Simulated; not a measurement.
# Ligand exchange: C2H7N + C2H7MgN → CH6N2 + C3H8Mg

Species: C2H7N (dimethylamine) `CNC`, singlet; C2H7MgN `C[CH2][Mg][NH2]`, singlet; CH6N2 (methylhydrazine) `CNN`, singlet; C3H8Mg `C[CH2][Mg][CH3]`, singlet. The partners trade CH3 for NH2: N–CH3 and Mg–NH2 bonds give way to N–NH2 and Mg–CH3.

Shapes, held fixed at every level: PBE0-D4/def2-TZVP. Flexible molecules stand in one conformer, not always the lowest. Programs: an electronic-structure code. Electronic energies: no zero-point or thermal term.

**Question.** Estimate ΔE of this reaction.

**Answer.** The highest level, CCSD(T)/def2-TZVPP, gives ΔE = +163.9 kJ/mol; the levels span +150.7 to +169.1. The column of differences is taken from that level and isn't an error. No measured value is set beside it here. Outer-core shells of Mg are correlated in most correlated rows, in sets that cover them unevenly. Core time is wall time times threads, on shared x86 and Arm servers, and rough.

```csv
level,kind,ΔE (kJ/mol),less CCSD(T)/def2-TZVPP,core time (sum over the molecules)
HF/def2-TZVPP,Hartree–Fock,+169.1,+5.2,–
SPW92/def2-TZVPP,LDA,+150.7,-13.2,11 s
r2SCAN-D4/def2-TZVPP,meta-GGA,+161.8,-2.1,37 s
B3LYP-D4/def2-TZVPP,global hybrid,+160.1,-3.8,34 s
r2SCAN0-D4/def2-TZVPP,global hybrid,+163.1,-0.8,38 s
CCSD(T)/def2-SVP,coupled cluster or CI,+165.0,+1.1,41 s
CCSD(T)/def2-TZVPP,coupled cluster or CI,+163.9,0.0,15 min
```

Time and hardware: 27 timed runs behind this (inputs of 9 to 12 atoms) took 0.85 s to 1.9 min of wall time each (median 3.2 s), on 2 to 4 threads of Arm Neoverse V2 (where recorded). Among them: CCSD(T)/def2-SVP single point (4 runs), 1.4 to 4.2 s each; CCSD(T)/def2-TZVPP single point (4 runs), 26 s to 1.9 min each. Each time covers all that its run computed. Some hosts were shared, and the program was a development build.
